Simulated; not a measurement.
Task: Name a neutral molecule of B, C, Cl, F, S and H with HOMO–LUMO gap (ωB97M-V/def2-TZVPP) between 9.60 and 9.90 eV and HOMO–LUMO gap (PBE/def2-TZVPP) between 3.45 and 3.75 eV (PBE0-D4/def2-TZVP geometry).

Result: `F/C=C(\Cl)BS` (9.88 eV, 3.72 eV). Other molecules can fit too; these were computed, each in one conformer that needn't be the lowest.

Wall-clock time of a run on this molecule: PBE0-D4/def2-TZVP relaxation, 38 s. It ran on 4 threads of Arm Neoverse V1. Shared host; development build.
